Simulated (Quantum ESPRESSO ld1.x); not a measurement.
All-electron atom: Fm48+ in [Kr] 4d10 4f6 (the NIST ground configuration).

Calculated with ld1.x of Quantum ESPRESSO 7.5: Dirac Kohn-Sham, PBEsol, spin-unpolarised, spherical densities, point nucleus; open shells are shared between the two j in proportion to 2j + 1.

Energy parts (eV):
part                    energy
total                  -909754
kinetic                1190345
electron-nucleus      -2299142
Hartree                 211649
exchange-correlation    -12605

Orbitals (lengths in bohr, moments of r in powers of bohr; r(max) is where P^2 peaks):
orbital	occ.	eigenvalue (eV)	<r>	r(max)
1s1/2	2	-144693	0.01197	0.0069
2s1/2	2	-29653.3	0.04936	0.042
2p1/2	2	-28726.8	0.03948	0.030
2p3/2	4	-22869.9	0.05088	0.040
3s1/2	2	-9236.60	0.1287	0.120
3p1/2	2	-8822.62	0.1203	0.111
3p3/2	4	-7428.79	0.1402	0.130
3d3/2	4	-6808.43	0.1203	0.100
3d5/2	6	-6540.29	0.1260	0.104
4s1/2	2	-3853.15	0.2686	0.262
4p1/2	2	-3664.26	0.2645	0.257
4p3/2	4	-3243.35	0.2974	0.290
4d3/2	4	-2957.18	0.2866	0.274
4d5/2	6	-2878.16	0.2954	0.283
4f5/2	2.57143	-2521.10	0.2693	0.230
4f7/2	3.42857	-2497.03	0.2732	0.234
5s1/2	0	-2073.16	0.4821	0.488
5p1/2	0	-1984.68	0.4847	0.492
5p3/2	0	-1820.07	0.5290	0.542

The highest occupied level is 4f7/2 at -2497.0 eV. The density falls to 0.001 e/bohr^3 at r = 0.87 bohr. Summed over all electrons, <r^2> = 2.569 bohr^2, which gives a Langevin (diamagnetic) susceptibility term of -2.03 x 10^-6 cm^3/mol. For comparison, the ionisation energy in NIST's Atomic Spectra Database is 2490 eV (theoretical). In exact Kohn-Sham theory the highest level is minus the ionisation energy, but local and semilocal functionals leave it too shallow, through self-interaction and a potential that decays too fast; potentials with the right tail come closer.

Beside tabulated values, note that spin-unpolarised runs miss the spin-polarisation part of the exchange energy of open shells.

Time and hardware: the calculation behind this took 0.75 s on one thread (processor not recorded).
